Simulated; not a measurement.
Values are calculated unless marked as measured or tabulated.
The uranium ion U37+, 55 electrons, occupied as [Kr] 4d10 4f9. Level of theory: non-relativistic Kohn-Sham, PBE, spin-polarised, spherical densities, point nucleus; open shells are filled with parallel spins first (spin-orbit coupling, left out, can overturn this in heavy ions); relativity is left out, which matters for an element this heavy (a radial shooting solver on a logarithmic mesh with Libxc functionals).

Unscreened Slater integrals over Kohn-Sham orbitals (hartree). They are taken over the spin-up orbitals. Empty in this configuration: 5s.

integral,value
"F0(4f,4f)",2.8484
"F2(4f,4f)",1.5121
"F4(4f,4f)",0.98752
"F6(4f,4f)",0.72275
"F0(4f,4d)",2.7072
"F2(4f,4d)",1.3499
"F4(4f,4d)",0.87541
"G1(4f,4d)",1.3919
"G3(4f,4d)",0.95637
"G5(4f,4d)",0.70143
"F0(4f,4p)",2.6649
"F2(4f,4p)",1.3303
"G2(4f,4p)",1.0235
"G4(4f,4p)",0.75598
"F0(4f,5s)",1.7285
"G3(4f,5s)",0.15542
"F0(4d,4d)",2.6275
"F2(4d,4d)",1.3471
"F4(4d,4d)",0.91539
"F0(4d,4p)",2.5893
"F2(4d,4p)",1.3332
"G1(4d,4p)",1.6314
"G3(4d,4p)",1.0507
"F0(4d,5s)",1.7065
"G2(4d,5s)",0.17161
"F0(4p,4p)",2.5605
"F2(4p,4p)",1.3440
"F0(4p,5s)",1.6978
"G1(4p,5s)",0.16701
"F0(5s,5s)",1.4140

Derived for the open shells (J is the average intra-shell exchange parameter used in DFT+U). 4f: F4/F2 = 0.653, F6/F2 = 0.478, J = (286 F2 + 195 F4 + 250 F6)/6435 = 0.1252 hartree.

Run time: the calculation behind this took 0.18 s of wall time on one thread (processor not recorded).
